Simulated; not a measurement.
Reactions of AlBrCl₂ (`[Cl][Al]([Cl])[Br]`).

Computed with an electronic-structure code on PBE0-D4/def2-TZVP structures; ΔE is electronic, products minus reactants. CBS: MP2 limit from def2 TZ/QZ plus the TZ coupled-cluster correction, frozen cores. This one scheme is used for every species. For Br, Se outer-core shells are correlated without core-valence functions, which leaves a few kJ/mol of doubt a bond. Scalar relativity is left out up to krypton. One conformer a species, not always the lowest.

Order these by ΔE at CCSD(T)/CBS, lowest first. (Best estimate.)
A. `[Cl][Al]([Cl])[Br]` + ethanol → `CC[O][Al]([Cl])[Cl]` + HBr
B. `[Cl][Al]([Cl])[Br]` + H₂Se → `[Cl][Al]([Cl])[SeH]` + HBr
C. `[Cl][Al]([Cl])[Br]` + CH₃SH → `C[S][Al]([Cl])[Cl]` + HBr

A (+21.6 kJ/mol), B (+34.4 kJ/mol), C (+47.2 kJ/mol).

Largest T1 diagnostic: 0.010, for `CC[O][Al]([Cl])[Cl]`.

Wall times of runs on species here: PBE0-D4/def2-TZVP vibrational analysis (8 runs), 3.5 s to 4.3 min each. They ran on 2 to 4 threads of various AMD EPYC and Intel Xeon processors (where recorded). Some shared hosts; development build.
